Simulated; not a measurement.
All-electron atom: Ce4+ in [Xe]. Method: Dirac Kohn-Sham, LDA (Slater exchange, VWN5 correlation), spin-unpolarised, spherical densities, point nucleus; computed with a radial shooting solver on a logarithmic mesh with Libxc functionals.

X-ray form factor f0, the Fourier transform of the density (f0(0) = 54):

sin(theta)/lambda (1/angstrom)  f0 (electrons)
0.05                                    53.371
0.1                                     51.604
0.15                                    49.012
0.2                                     45.991
0.25                                    42.895
0.3                                     39.967
0.4                                     34.982
0.5                                     31.038
0.6                                     27.758
0.8                                     22.537
1                                       18.928
1.25                                    15.994
1.5                                     13.764
2                                        9.879

The run behind this took 0.12 s of wall time on one thread (processor not recorded).
